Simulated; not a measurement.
Question: These are the eigenvalues of the occupied orbitals of an atom or ion with whole-number occupations (eV). Method: non-relativistic Kohn-Sham, LB94 model potential, spin-polarised, spherical densities, point nucleus; computed with a radial shooting solver on a logarithmic mesh with Libxc functionals.

1s up: -94771.53
1s down: -94771.44
2s up: -18726.50
2s down: -18725.25
2p up: -18205.82
2p down: -18203.57
3s up: -6719.223
3s down: -6718.976
3p up: -6473.428
3p down: -6472.726
3d up: -6023.145
3d down: -6022.335
4s up: -3353.077
4s down: -3348.149
4p up: -3242.703
4p down: -3238.336

Which element is it, and in what charge state? The configuration may be excited. Open shells, if any, are filled with parallel spins first.

Answer: Z = 88, radium, charge +54: Ra54+ in [Ar] 3d10 4s2 4p4. The list shows which subshells hold electrons but not how many an open one holds; the 1s level, -3482.8 hartree, gives Z - s = 83.5 by -(Z - s)^2/2, which with screening narrows Z to a few neighbours, and the depths of the outer levels then fix element, charge and occupations together.

Timing: the run behind this took 0.2 s on one thread (processor not recorded).
